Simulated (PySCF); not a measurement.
An unknown is described by computed data only.

Formula: C7H8O2S.

| Item | Value |
| --- | --- |
| 13C NMR | chemical shifts (computed TMS as zero) by class: 155.7 (1 C), 133.3 (1 C), 132.7 (1 C), 128.7 (1 C), 106.4 (1 C), 66.5 (2 C) ppm [GIAO PBE0/pcSseg-1] |
| 1H NMR | chemical shifts (computed TMS as zero) by class: 7.23 (1 H), 7.20 (1 H), 7.09 (1 H), 6.77 (1 H), 4.14 (2 H), 4.01 (2 H) ppm [GIAO PBE0/pcSseg-1] |
| Rotational structure | rotational constants A, B, C: 2.521, 0.916, 0.775 GHz [GFN2-xTB] |
| Dipole | 1.66 D [PBE0/pcSseg-1] |
| NMR, other nuclei | isotropic shieldings of nuclei other than C and H, by class: 238 (2 O), 268 (1 S) ppm [GIAO PBE0/pcSseg-1] |

The electronic properties come from PySCF, for the isolated species, density fitting. Levels stand in brackets. One conformer (not necessarily the lowest) at the GFN2-xTB geometry, without solvent, vibrations or thermal averaging. NMR classes are plain means over equivalent atoms (diastereotopic ones count apart unless rotation or inversion swaps them), as if these changed places fast.

Q: Propose a structure and show how it fits.

A: Numbering: `[cH:1]1[cH:2][s:3][c:4]([CH:5]2[O:6][CH2:7][CH2:8][O:9]2)[cH:10]1`. Its formula, C7H8O2S, gives 4 degrees of unsaturation: 2 rings and 2 π bonds in the structure found (Kekulé form). 7 carbons fall into 6 classes; from least to most shielded: substituted aromatic carbon [C4] (155.7 ppm), aromatic CH next to a ring sulfur [C2] (133.3 ppm), aromatic CH carbon [C1] (132.7 ppm), aromatic CH carbon [C10] (128.7 ppm), sp3 carbon bearing two oxygens [C5] (106.4 ppm), ring sp3 carbon bound to oxygen [C7/C8] (66.5 ppm, 2 C). Hydrogen classes from least to most shielded: 1 H on an aromatic CH carbon, C1 (7.23 ppm), 1 H on an aromatic CH carbon, C10 (7.20 ppm), 1 H on an aromatic CH next to a ring sulfur, C2 (7.09 ppm), 1 H on an sp3 carbon bearing two oxygens, C5 (6.77 ppm), 2 H on 2 like atoms (sp3 carbon bound to oxygen), C7/C8 (4.14 ppm), 2 H on 2 like atoms (sp3 carbon bound to oxygen), C7/C8 (4.01 ppm). The other shieldings belong to: 238 ppm, cyclic ether oxygen [O6/O9]; 268 ppm, thiophene-type sulfur [S3]. The optimised geometry has point group C1 and is an asymmetric top. Structure: `C1=CSC(C2OCCO2)=C1`. Computed isomers that give other values at the same levels: `CS(=O)(=O)c1ccccc1` (13C chemical shifts (computed TMS as zero) by class: 149.8 (1 C), 138.9 (1 C), 134.5 (2 C), 133.0 (2 C), 52.0 (1 C) ppm); `O=C(O)CCc1cccs1` (13C chemical shifts (computed TMS as zero) by class: 177.4 (1 C), 153.7 (1 C), 133.1 (1 C), 132.5 (1 C), 131.2 (1 C), 40.7 (1 C), 29.2 (1 C) ppm); `C#CC1=CS(=O)(=O)CCC1` (13C chemical shifts (computed TMS as zero) by class: 148.9 (1 C), 133.8 (1 C), 93.7 (1 C), 86.0 (1 C), 59.1 (1 C), 35.7 (1 C), 23.9 (1 C) ppm). The assignments are read from this structure; whether some other isomer fits the data as well wasn't checked.

Time and hardware: 4 timed runs behind this (PBE0/pcSseg-1 NMR shielding; inputs of 18 atoms) needed 35 to 50 s of wall time each, on one thread of Arm Neoverse V1 (where recorded). Some hosts were shared, so the times are rough.
